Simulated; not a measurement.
The numbers below are computed, except where a source is named.
All-electron atom: Sg I in [Rn] 5f14 6d4 7s1 7p1 (not the ground configuration). Level of theory: scalar-relativistic Kohn-Sham, PBEsol, spin-unpolarised, spherical densities, point nucleus (a radial shooting solver on a logarithmic mesh with Libxc functionals).

X-ray form factor f0, the Fourier transform of the density (f0(0) = 106):

sin(theta)/lambda (1/angstrom),f0 (electrons)
0.05,104.331
0.1,100.451
0.15,95.769
0.2,90.867
0.25,85.970
0.3,81.203
0.4,72.391
0.5,64.814
0.6,58.476
0.8,48.761
1,41.775
1.25,35.372
1.5,30.388
2,22.540

The calculation behind this took 0.3 s of wall time on one thread (processor not recorded).
